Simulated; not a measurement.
Born–Oppenheimer molecular dynamics of C2H8BNSi (13 atoms, charge 0, multiplicity 1). It starts from a relaxed structure.

All numbers below come from RKS B3LYP-D4/STO-3G.

```
ensemble        : NVT, Langevin thermostat
time step       : 0.25 fs
steps asked     : 400
set temperature : 200 K
friction        : 0.001 /fs
seed            : 394836
```

First frame:

```xyz
13
Properties=species:S:1:pos:R:3
C -1.539 1.177 0.116
C -0.466 0.362 0.055
Si 0.756 0.332 1.473
B -0.280 -0.535 -1.210
N 0.812 -1.386 -1.347
H -1.748 1.844 0.967
H -2.281 1.225 -0.695
H 0.852 -0.998 2.033
H 0.356 1.249 2.515
H 2.077 0.698 1.011
H -1.060 -0.516 -2.086
H 1.571 -1.491 -0.642
H 0.969 -1.995 -2.175
```

Question: What does the run give?

Answer: The run went to its last step.

```
steps done                                               : 400
time covered                                             : 100 fs
mean temperature over the second half                    : 119 K
spread of the potential energy over the second half      : 2.7 meV per atom
mean potential energy of the second half above the start : 13.2 meV per atom
```

The mean temperature of the second half is 40 % below the set value. A run of 0.1 ps of so small a system gives no equilibrium averages. Limits of this set-up: minimal basis.

Question: What happens to the structure?

Answer: The same pairs are bonded in the first frame and the last. Pairs count as bonded within 1.25 times the sum of covalent radii (0.12 Å more for H–H). Another seed would give other details.

Question: How do temperature and energy run in time?

Answer: 
```tsv
time (fs)	T (K)	potential energy less start (eV)
0.0	185	0.000
5.0	107	0.142
10.0	92	0.171
15.0	122	0.133
20.0	129	0.113
25.0	141	0.114
30.0	89	0.210
35.0	107	0.179
40.0	116	0.171
45.0	124	0.151
50.0	126	0.150
55.0	95	0.213
60.0	110	0.177
65.0	131	0.136
70.0	111	0.182
75.0	107	0.192
80.0	92	0.223
85.0	132	0.147
90.0	147	0.129
95.0	124	0.185
100.0	126	0.177
```

Time of the run: 8.4 min on 1 thread of Intel(R) Xeon(R) 6975P-C (Granite Rapids) (shared host), peak memory 0.2 GiB.
